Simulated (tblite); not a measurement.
Input of a run (GFN2-xTB geometry optimisation, gas phase (tblite 0.8.0)), started from a force field or distance geometry:
```
{"job": {"kind": "relax", "xc": "GFN2-xTB", "basis": "xTB"}, "charge": 0, "multiplicity": 1}
C     -2.661900     0.576200    -0.758200
C     -2.294800    -0.754500    -0.219900
C     -0.847700    -0.726200     0.106800
C      0.323300    -0.690900     0.368800
Si     2.088700    -0.676300     0.823000
C      2.834500     0.907900     0.178400
Cl     1.920100     1.635900    -1.135100
Cl     4.519000     0.489400    -0.304500
H     -3.550500     0.939400    -0.185100
H     -3.076900     0.425600    -1.791900
H     -1.878800     1.341400    -0.744600
H     -2.515800    -1.615900    -0.891400
H     -2.903100    -0.905700     0.736100
H      2.821600    -1.823900     0.246600
H      2.285000    -0.702400     2.277600
H      2.929700     1.589100     1.084500
```

Output (eV, eV/Å):
```
step      E/eV     max force
  0    -694.54966    2.960
  1    -694.78250    2.539
  2    -694.77472    4.305
  3    -694.89633    0.590
  4    -694.93533    0.491
  5    -694.97391    0.527
  6    -694.98225    0.213
  7    -694.99033    0.285
  8    -694.99430    0.296
  9    -694.99775    0.149
 10    -694.99985    0.108
 11    -695.00176    0.161
 12    -695.00301    0.145
 13    -695.00384    0.064
 14    -695.00446    0.058
 15    -695.00504    0.100
 16    -695.00555    0.091
 17    -695.00601    0.047
 18    -695.00653    0.070
 19    -695.00719    0.104
 20    -695.00787    0.118
 21    -695.00849    0.078
 22    -695.00911    0.065
 23    -695.00999    0.143
 24    -695.01128    0.188
 25    -695.01284    0.169
 26    -695.01427    0.111
 27    -695.01556    0.118
 28    -695.01708    0.211
 29    -695.01940    0.273
 30    -695.02266    0.255
 31    -695.02606    0.173
 32    -695.02869    0.108
 33    -695.03042    0.153
 34    -695.03233    0.171
 35    -695.03482    0.242
 36    -695.03835    0.238
 37    -695.04288    0.207
 38    -695.04730    0.199
 39    -695.04926    0.144
 40    -695.05148    0.205
 41    -695.05336    0.157
 42    -695.05600    0.174
 43    -695.06257    0.174
 44    -695.06676    0.206
 45    -695.07422    0.262
 46    -695.08265    0.373
 47    -695.09323    0.379
 48    -695.08875    0.379
 49    -695.10367    0.194
 50    -695.10620    0.141
 51    -695.11168    0.191
 52    -695.11774    0.230
 53    -695.12575    0.226
 54    -695.13120    0.155
 55    -695.13430    0.171
 56    -695.13810    0.214
 57    -695.14078    0.131
 58    -695.14360    0.119
 59    -695.14501    0.105
 60    -695.14606    0.092
 61    -695.14701    0.082
 62    -695.14805    0.071
 63    -695.14885    0.055
 64    -695.14932    0.051
 65    -695.14967    0.062
 66    -695.15010    0.064
 67    -695.15058    0.056
 68    -695.15096    0.039
 69    -695.15115    0.027
 70    -695.15123    0.026
 71    -695.15130    0.025
 72    -695.15140    0.023
 73    -695.15153    0.024
 74    -695.15163    0.024
 75    -695.15171    0.023
 76    -695.15177    0.015
 77    -695.15183    0.017
 78    -695.15189    0.022
 79    -695.15195    0.025
 80    -695.15202    0.021
 81    -695.15210    0.021
 82    -695.15222    0.026
 83    -695.15242    0.032
 84    -695.15266    0.038
 85    -695.15285    0.027
 86    -695.15297    0.026
 87    -695.15308    0.030
 88    -695.15324    0.037
 89    -695.15346    0.046
 90    -695.15367    0.035
 91    -695.15378    0.021
 92    -695.15382    0.020
 93    -695.15387    0.016
 94    -695.15392    0.022
 95    -695.15398    0.018
 96    -695.15401    0.016
 97    -695.15404    0.017
 98    -695.15408    0.017
 99    -695.15416    0.022
100    -695.15426    0.021
101    -695.15435    0.019
102    -695.15441    0.017
103    -695.15446    0.012
104    -695.15450    0.013
105    -695.15455    0.014
106    -695.15461    0.015
107    -695.15465    0.020
108    -695.15467    0.017
109    -695.15469    0.018
110    -695.15472    0.013
111    -695.15475    0.010
```

Problem. Summarise the run.

Solution. The energy falls by 58.4 kJ/mol over 111 L-BFGS steps, the largest force on an atom goes from 2.96 to 0.010 eV/Å, and the atoms move by 0.533 Å rms after alignment. The bond that changes most is Si5–C6 (SiH2 silicon to CHCl2 carbon), which lengthens by 0.067 Å. Bonds longer at the end by more than 0.005 Å: 5 of 15; shorter: 9. Among the angles that change most is Si5–C6–H16, from 105.5° to 114.7°. Among the dihedrals that turn most is H10–C1–C2–C3, from 121° to 59°. The energy rose by more than 1e-5 eV at steps 2 and 48. The first step brought 38 % of the lowering.

Problem. What are the final bond lengths?

Solution. C1–C2 1.530 Å, C2–C3 1.446 Å, C3≡C4 1.207 Å, C4–Si5 1.837 Å, Si5–C6 1.933 Å, C6–Cl7 1.777 Å, C6–Cl8 1.778 Å, C1–H9 1.088 Å, C1–H10 1.087 Å, C1–H11 1.088 Å, C2–H12 1.094 Å, C2–H13 1.094 Å, Si5–H14 1.460 Å, Si5–H15 1.463 Å, C6–H16 1.089 Å. Numbering counts from 1 in the input's order; the species is `CCC#C[SiH2]C(Cl)Cl`.

Hardware: one thread, Arm Neoverse N1 (aarch64), shared host with 64 logical CPUs at a one-minute load of 56. Cost: 1.8 s wall.

Its lowest GFN2-xTB frequency is 10 cm⁻¹, too small to tell a flat minimum from a shallow saddle. The numbers are those of one conformer. 3 starts were optimised and ended at 0.00, 0.00 and 0.19 kcal/mol (GFN2-xTB); the lowest of these is shown.

These are computed values.
